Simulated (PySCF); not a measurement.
Electron correlation in U(69+) (uranium, charge +69)

[Ar] 3d5, high-spin 6S determinant. Computed with PySCF 2.14 in an even-tempered Gaussian basis (17 s from 21 bohr⁻², ratio 2.5; 13 p from 28 bohr⁻², ratio 2.5; 7 d from 28 bohr⁻², ratio 2.5; 4 f from 100 bohr⁻², ratio 2.7; 3 g from 160 bohr⁻², ratio 2.7), with the spin-free X2C one-electron Hamiltonian (Gaussian nucleus). Frozen: [Ne]; 13 electrons correlated; the 27 highest virtual orbitals of each spin left out.

```
  level  correlation energy (mhartree)
   CCSD                        -526.02
    (T)                          -0.40
CCSD(T)                        -526.42
```

Diagnostics: T1 = 6.3e-05, D1 = 0.0001, largest double amplitude 0.014.

Spin-orbit coupling is strong in this species (close to jj coupling), so the high-spin LS determinant is a model state, not a physical level.

Cost of the coupled-cluster step: 160 s of wall time on 1 thread of Neoverse-V2 (shared host), for 13 correlated electrons.

Iterations:

```
CC2 = 0
CCSD nocc = (np.int64(9), np.int64(4)), nmo = (114, 114)
frozen orbitals [[0, 1, 2, 3, 4, 119, 120, 121, 122, 123, 124, 125, 126, 127, 128, 129, 130, 131, 132, 133, 134, 135, 136, 137, 138, 139, 140, 141, 142, 143, 144, 145], [0, 1, 2, 3, 4, 119, 120, 121, 122, 123, 124, 125, 126, 127, 128, 129, 130, 131, 132, 133, 134, 135, 136, 137, 138, 139, 140, 141, 142, 143, 144, 145]]
max_cycle = 100
direct = 0
conv_tol = 1e-08
conv_tol_normt = 1e-06
diis_space = 8
diis_start_cycle = 0
Init t2, MP2 energy = -0.522422458019173
Init E_corr(UCCSD) = -0.522422458019173
cycle = 1  E_corr(UCCSD) = -0.525512833960422  dE = -0.00309037594  norm(t1,t2) = 0.00210803
cycle = 2  E_corr(UCCSD) = -0.525962817576797  dE = -0.000449983616  norm(t1,t2) = 0.000287732
cycle = 3  E_corr(UCCSD) = -0.52601823915534  dE = -5.54215785e-05  norm(t1,t2) = 4.0694e-05
cycle = 4  E_corr(UCCSD) = -0.526018043748131  dE = 1.95407209e-07  norm(t1,t2) = 1.77235e-07
cycle = 5  E_corr(UCCSD) = -0.526018038152689  dE = 5.59544167e-09  norm(t1,t2) = 4.96733e-09
UCCSD converged
E(UCCSD) = -22906.7638793401  E_corr = -0.5260180381526892
UCCSD(T) correction = -0.000398707976755021
```

At this charge the one-electron X2C treatment keeps the bare 1/r₁₂, with no two-electron picture change or Breit term. The effect here is smaller than on the frozen 1s shell; and a scalar Hamiltonian misses the large spin-orbit splitting of the p shells.

Spin-orbit coupling is strong in this species, so the high-spin LS determinant is a model state.
